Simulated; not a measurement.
The numbers below are computed, except where a source is named.
Task: Es2+, configuration [Rn] 5f11. Level of theory: non-relativistic Kohn-Sham, LDA (Slater exchange, Perdew-Wang correlation), spin-unpolarised, spherical densities, point nucleus; relativity is left out, which matters for an element this heavy (a radial shooting solver on a logarithmic mesh with Libxc functionals). Some entries of the table are withheld. Estimate them.

orbital  occ.  eigenvalue (eV)  <1/r> (bohr^-1)  <r> (bohr)
1s          2        -116932.9            98.40     0.01527
2s          2        -20594.26            23.41     0.06374
2p          6        -19980.37            23.46     0.05369
3s          2        -5320.289            9.278      0.1578
3p          6        -5013.957            9.250      0.1493
3d         10        -4439.695            9.212      0.1290
4s          2              (1)            4.262      0.3325
4p          6        -1252.108            4.192      0.3306
4d         10        -979.7083            4.055      0.3240
4f         14        -598.8762            3.846      0.3057
5s          2        -312.2923            2.029      0.6723
5p          6        -253.3193            1.941      0.6964
5d         10        -148.6481            1.741      0.7613
6s          2         -51.6168           0.8376       1.537
6p          6         -35.6694              (2)       1.735
5f         11         -26.1110            1.261       1.051

Result: 
(1) 4s eigenvalue (eV): -1397.352
(2) 6p <1/r> (bohr^-1): 0.7358

Time and hardware: the calculation behind this took 0.13 s of wall time on one thread (processor not recorded).
